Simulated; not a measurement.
`[F][Zn][GaH2]` + `NB1CS1` → `[GaH2][NH]B1CS1` + `[F][ZnH]` at 600 K and 1 bar (cleavage of the Ga–Zn bond).

Isolated molecules relaxed with PBE0-D4/def2-TZVP; ΔE leaves out vibrations. CCSD(T)/CBS adds triple-zeta CCSD(T) − MP2 to the extrapolated MP2 energy (def2 sets, frozen cores). For Ga outer-core shells are correlated without core-valence functions, which leaves a few kJ/mol of doubt a bond. Scalar relativity is left out up to krypton. Each species was taken in one conformer, which may not be the lowest.

```
          species  CCSD(T)/CBS energy (Eh)  H − E (kJ/mol)  S (J/(mol·K))
  `[F][Zn][GaH2]`              -3803.33937            82.1          373.1
         `NB1CS1`               -517.77714           199.1          355.1
`[GaH2][NH]B1CS1`              -2442.32425           225.7          445.6
       `[F][ZnH]`              -1878.79355            46.7          267.2
```

H − E and S are ideal-gas, rigid-rotor, harmonic terms from PBE0-D4/def2-TZVP, for one conformer and one mirror image of each species. 1 Eh = 2625.50 kJ/mol, R = 8.31446 J/(mol·K).

Question: By hand: ΔE, ΔH, ΔS and ΔG.

Answer: ΔE = (-2442.32425) + (-1878.79355) − (-3803.33937) − (-517.77714) = -0.00129 Eh = -3.4 kJ/mol. Δ(H − E) = 225.7 + 46.7 − 82.1 − 199.1 = -8.8, so ΔH = -12.2 kJ/mol. ΔS = 445.6 + 267.2 − 373.1 − 355.1 = -15.4 J/(mol·K). ΔG = -12.2 − 600 × (-15.4)/1000 = -3.0 kJ/mol.

Question: By hand: the equilibrium constant, and the temperature at which ΔG would vanish if ΔH and ΔS stayed fixed.

Answer: log₁₀ K = −ΔG/(RT ln 10) = 0.3. ΔG = 0 at ΔH/ΔS = 792 K, though so small a ΔS makes that figure unsure.

TΔS isn't small against ΔH here. The sign of ΔG lies within the doubt. A doubt of 5 kJ/mol in ΔE shifts log₁₀ K by 0.4 here. Other conformers and mirror images would add mixing entropy, several J/(mol·K) or more a flexible species. These are equilibria of isolated gas molecules and say nothing of rates. Largest T1 diagnostic: 0.018 (customary marks: 0.02 for closed shells, 0.045 for open ones).

Wall times of runs on species here (3 to 10 atoms): PBE0-D4/def2-TZVP relaxation (4 runs), 4.9 to 33 s each on 2 threads, plus one NVIDIA H100 GPU for one of the runs; PBE0-D4/def2-TZVP vibrational analysis (4 runs), 9.5 s to 2.6 min each on 2 threads, plus one NVIDIA H100 GPU for one of the runs. They ran on various AMD EPYC and Arm Neoverse processors. The hosts and some GPUs were shared with other jobs. The program was a development build.
